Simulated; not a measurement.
The gradient vanishes at this geometry of B4Si2.

```xyz
6

B     -1.7120    -0.9000     0.1943
Si     0.0000    -1.1535    -0.5947
B      1.7120    -0.9000     0.1943
B      0.9829     0.4696     0.3109
Si     0.0000     2.0143    -0.4156
B     -0.9829     0.4696     0.3109
```
Charge 0, spin multiplicity 1.

A frequency calculation with B3LYP (VWN5)-D3(BJ)/def2-TZVP, restricted follows. What does it show?

First-order saddle, 78i cm⁻¹. Harmonic wavenumbers (cm⁻¹): 78i, 143, 187, 253, 355, 455, 480, 569, 662, 735, 1091, 1197. The lowest imaginary mode moves mainly B4, B6, B3, B1. Stepping along it and relaxing lowers the energy by 69.8 kcal/mol: the atoms rearrange to a network that is planar, 9 bonds (2 B with 3 neighbours, 2 B with 4 neighbours, 2 Si with 2 neighbours), and the point group is then C2h (minimum). The finite-difference Hessian keeps the D3 coordination weights fixed. The multiplicity was held at 1; other spin states were not compared, and one may lie lower.
